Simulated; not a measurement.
Species: the cerium ion Ce2+. Configuration: [Xe] 4f2.

Method: scalar-relativistic Kohn-Sham, exchange-only r2SCAN, spin-polarised, spherical densities, finite nucleus; open shells are filled with parallel spins first (spin-orbit coupling, left out, can overturn this in heavy ions); meta-GGA in the generalised Kohn-Sham scheme; Fermi nuclear charge, rms radius 4.8771 fm; computed with a radial shooting solver on a logarithmic mesh with Libxc functionals.

Energy parts (hartree):
| part | energy |
|---|---|
| total | -8857.4127 |
| kinetic | 9390.6170 |
| electron-nucleus | -21446.7624 |
| Hartree | 3405.3984 |
| exchange | -206.6657 |

Orbitals (lengths in bohr, moments of r in powers of bohr; <r^-3> diverges for s and p1/2; r(max) is where P^2 peaks; r(90%) holds 90 % of the orbital's charge):
orbital  occ.  eigenvalue (hartree)  r(90%)   <1/r>  <r^-3>   r(max)
1s up       1             -1482.472  0.0443   63.33       -  0.01574
1s down     1             -1482.472  0.0443   63.33       -  0.01574
2s up       1             -238.2433   0.163   14.62       -  0.08902
2s down     1             -238.2439   0.163   14.62       -  0.08902
2p up       3             -213.2693   0.150   13.83    7975  0.07169
2p down     3             -213.2697   0.150   13.83    7975  0.07169
3s up       1             -51.69219   0.408   5.318       -   0.2543
3s down     1             -51.67138   0.408   5.319       -   0.2542
3p up       3             -43.69754   0.414   5.028    1603   0.2490
3p down     3             -43.67660   0.414   5.030    1604   0.2489
3d up       5             -32.34940   0.396   4.760   218.7   0.2055
3d down     5             -32.33282   0.396   4.762   218.9   0.2054
4s up       1             -10.74883   0.917   2.198       -   0.5940
4s down     1             -10.68101   0.917   2.200       -   0.5937
4p up       3              -8.12674   0.984   2.028   338.5   0.6201
4p down     3              -8.05666   0.983   2.030   339.0   0.6198
4d up       5              -4.33945    1.13   1.764   37.95   0.6544
4d down     5              -4.26592    1.13   1.765   38.03   0.6538
4f up       2              -0.42525    2.17   1.134   3.749   0.7259
4f down     0              -0.35641    2.26   1.116   3.662   0.7261
5s up       1              -1.86094    2.23  0.8465       -    1.394
5s down     1              -1.81078    2.26  0.8369       -    1.401
5p up       3              -1.22392    2.60  0.7257   46.39    1.571
5p down     3              -1.18393    2.64  0.7159   44.69    1.583
5d up       0              -0.44562    4.14  0.4812   2.772    2.135
5d down     0              -0.41127    4.17  0.4811   2.755    2.151
6s up       0              -0.42149    5.71  0.3172       -    3.621
6p up       0              -0.30657    7.01  0.2524   5.240    4.410

The highest occupied level is 4f up at -11.572 eV. The configuration is held as typed, so some empty levels lie below it. The density falls to 0.001 e/bohr^3 at r = 3.68 bohr. Summed over all electrons, <r^2> = 43.59 bohr^2, which gives a Langevin (diamagnetic) susceptibility term of -34.5 x 10^-6 cm^3/mol.

Time and hardware: the run behind this took 0.18 s (wall time) on one thread (processor not recorded).
